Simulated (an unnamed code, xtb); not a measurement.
**Isomers of CH4AlFSe in order of energy**

3 gas-phase structures of CH4AlFSe, found in a search over its isomers (lower ones may exist). Each was relaxed with GFN2-xTB; where two conformers were screened, the lower at r2SCAN-D4/def2-SVP is listed:

A. `[CH3][Al]([F])[SeH]`, a singlet
B. `[F][Al@@H-]1[CH2][SeH+]1`, a singlet
C. `C[Se][AlH][F]`, a singlet

Question: Which do you expect lowest at r2SCAN-D4/def2-SVP, and how would the others follow?

Answer: Calculated order at r2SCAN-D4/def2-SVP: A (0.0), C (16.3), B (39.5) kcal/mol.

Energies above the lowest of each column, in kcal/mol; the last columns are at B3LYP-D3(BJ)/6-311G** geometries:

```
structure  GFN2-xTB  HF/STO-3G  r2SCAN-D4/def2-SVP  B3LYP-D3(BJ)/6-311G**  CCSD(T)/def2-SVP + ΔMP2/def2-TZVPP
        A       4.7        0.0                 0.0                    0.0                                 0.0
        C       0.0       13.4                16.3                   14.0                                14.0
        B      30.6       50.5                39.5                   38.1                                36.9
```

CCSD(T)/def2-SVP + ΔMP2/def2-TZVPP puts A lowest; GFN2-xTB picks C. Flexible structures stand in one conformer each, not always the lowest. ΔMP2 is the change of the MP2 energy from the smaller to the larger basis.

Programs: unnamed code, xtb 6.7.1 (Pople sets with spherical d functions).

Wall time of the runs with 8 atoms in the input: unnamed code (18 runs), 0.16 to 92 s each. They ran on 2 threads of Arm Neoverse V2. Each time covers all that its run computed. The hosts were shared with other jobs. The unnamed code was a development build.
